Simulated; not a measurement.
Fr3+, configuration [Hg] 6p4. Method: Dirac Kohn-Sham, B86b exchange with PBE correlation, spin-unpolarised, spherical densities, finite nucleus; open shells are shared between the two j in proportion to 2j + 1; Fermi nuclear charge, rms radius 5.6951 fm; computed with a radial shooting solver on a logarithmic mesh with Libxc functionals.

Normalised radial functions P(r) = r R(r) (large component), r in bohr:

```
   r/bohr * 5d5/2 (the largest magnitude, 1.11, reaches the edge; | marks zero)
0.0006732                             *
0.0009051                             *
 0.001217                             *
 0.001636                             *
   0.0022                             *
 0.002957                             *
 0.004008                             *
 0.005388                             *
 0.007245                             *
  0.00974                             *
   0.0131                             *
  0.01775                             |*
  0.02386                             |*
  0.03208                             |  *
  0.04313                             |    *
  0.05799                             |      *
  0.07796                             |         *
   0.1057                             |         *
   0.1421                             |    *
    0.191                         *   |
   0.2568                *            |
   0.3452                *            |
   0.4642                            *|
   0.6291                             |                *
   0.8458                             |                          *
    1.137                             |                       *
    1.529                             |              *
    2.055                             |     *
    2.763                             |*
    3.745                             *
    5.035                             *
     6.77                             *
```

5d5/2: eigenvalue -83.054 eV, 2 radial nodes at r = 0.171, 0.476 bohr, <r> = 1.04 bohr, 90 % of the charge inside 1.54 bohr.

The run behind this took 0.23 s (wall time) on one thread (processor not recorded).
